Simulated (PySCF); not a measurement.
CH5AlF2S, neutral, multiplicity 1. Atoms are numbered in the order given.

```xyz
10

Al     0.1710    -0.6713     0.0000
F      1.0789    -0.5187    -1.4053
F      1.0789    -0.5187     1.4053
C     -1.4990    -1.6546     0.0000
H     -2.1045    -1.4214     0.8917
H     -2.1045    -1.4214    -0.8917
H     -1.3229    -2.7439     0.0000
S     -0.4961     1.8413     0.0000
H      0.4096     2.0587    -0.9839
H      0.4096     2.0587     0.9839
```
Charge 0, spin multiplicity 1.

Coordinates come from a B3LYP-D3(BJ)/def2-SVP optimisation. The structure was generated by enumeration; whether it is a known compound was not checked.

Computed with IEF-PCM-ωB97X/def2-SVP run with PySCF.

The values are the electrostatic part of the solvation free energy, E(continuum) − E(gas) at the gas-phase geometry, in a cavity of scaled van der Waals radii (PySCF's table); cavitation and dispersion terms are not included. A continuum can't describe solvent molecules that bind to the metal. In vacuum the orbital gap is 12.85 eV. The dipole moment in vacuum is 3.26 D.

```csv
solvent,ε,ΔG(elec) (kcal/mol),dipole (D),gap (eV)
water,78.36,-9.9,3.70,13.36
acetone,20.49,-9.4,3.68,13.35
tetrahydrofuran,7.43,-8.3,3.63,13.34
```
